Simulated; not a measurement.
One elementary step

Start structure (SiAsNH₈O, closed shell), relaxed at PBE0-D4/def2-TZVP:

```xyz
12
angstrom
Si -0.9587 1.1766 0.3676
O -1.1518 -0.3078 1.0648
H 0.2413 1.6944 1.0672
H -2.1348 2.0580 0.6010
N -0.8088 1.0890 -1.3282
H 1.9975 -1.0964 1.3917
As 1.8128 -1.3669 -0.0892
H -1.8360 -0.8612 0.6834
H 0.0010 0.6959 -1.7786
H -1.3577 1.6682 -1.9389
H 3.1459 -2.0946 -0.2033
H 1.0493 -2.6550 0.1623
```

The step: SiNH₅O ([NH2][SiH2][OH]) + AsH₃ → SiAsNH₆ ([NH2][SiH2][AsH2]) + H₂O; bonds formed: Si1–As7, O2–H6; bonds broken: Si1–O2, H6–As7. Computed with an electronic-structure code (basis: def2-TZVPP and def2-QZVPP); correlated methods freeze the cores. Filled d shells of the heavier atoms are correlated. The def2 sets are not built for correlating such inner shells, so the correlated values are less sure here. Extrapolation: Hartree–Fock as exp(−7.88 √X), correlation as X^−2.97. Energies below are by CCSD(T) at an estimated basis limit (MP2 extrapolated from triple and quadruple zeta, plus CCSD(T) − MP2 in triple zeta).

(1) What are the electronic barrier and the energy of the step, from the start structure to the end structure? (An estimate is asked for; the value comes from the calculation.)

The T1 diagnostic stays at or below 0.012.

Answers

(1) Computed: Barrier 2.009 eV; step energy 0.842 eV (uphill); reverse barrier, their difference, 1.167 eV. Barrier and step energy count from the start structure, the reverse barrier from the end structure.

The saddle point: One imaginary mode of 392i cm⁻¹.
```
   pair  start (Å)  saddle (Å)  end (Å)
Si1–As7       3.79        2.84     2.36
  O2–H6       3.26        1.06     0.96
 Si1–O2       1.65        1.84     3.87
 H6–As7       1.52        2.12     3.11
```

Zero-point energy (harmonic, PBE0-D4): ZPE is 2.191 eV at the start and 2.219 eV at the saddle, so the barrier goes from 2.009 to 2.037 eV.

Labels in which every atom is bracketed show which atoms are joined, not bond orders.

For scale, one of the runs: CCSD(T)/def2-TZVPP, 264 basis functions, launched by `dft run in.yaml --threads 8 --pin off --events-out ev --progress --plain --max-ram 19148MiB`. Hardware: 8 CPU threads of an Arm Neoverse V2, shared host. Wall time 2.4 min; peak host memory 6.5 GiB.
